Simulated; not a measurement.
Reactions of C₅H₃NS (`N#Cc1cccs1`).

Computed with an electronic-structure code on PBE0-D4/def2-TZVP structures; ΔE is electronic, products minus reactants. CCSD(T)/CBS adds triple-zeta CCSD(T) − MP2 to the extrapolated MP2 energy (def2 sets, frozen cores). This one scheme is used for every species. Functionals use def2-TZVPP. B3LYP here is the variant with VWN-RPA as its local correlation; programs differ in this.

```tsv
reaction	B3LYP-D4 (kcal/mol)	CCSD(T)/CBS(def2) (kcal/mol)
`N#Cc1cccs1` + CH₃OH → `COC#N` + `c1ccsc1`	15.2	15.9
`N#Cc1cccs1` + H₂ → `c1ccsc1` + `C#N`	-3.5	-6.7
`N#Cc1cccs1` + HCl → `Clc1cccs1` + `C#N`	17.5	15.5
`N#Cc1cccs1` + CH₃SH → `CSC#N` + `c1ccsc1`	5.0	4.1
```

Largest T1 diagnostic: 0.014, for `C#N`.

Wall times of runs on species here: PBE0-D4/def2-TZVP vibrational analysis (10 runs), 0.15 s to 3.5 min each. They ran on 2 to 4 threads of various AMD EPYC, Arm Neoverse and Intel Xeon processors (where recorded), plus one NVIDIA H100 GPU for one of the runs. Some shared hosts and GPUs; development build.
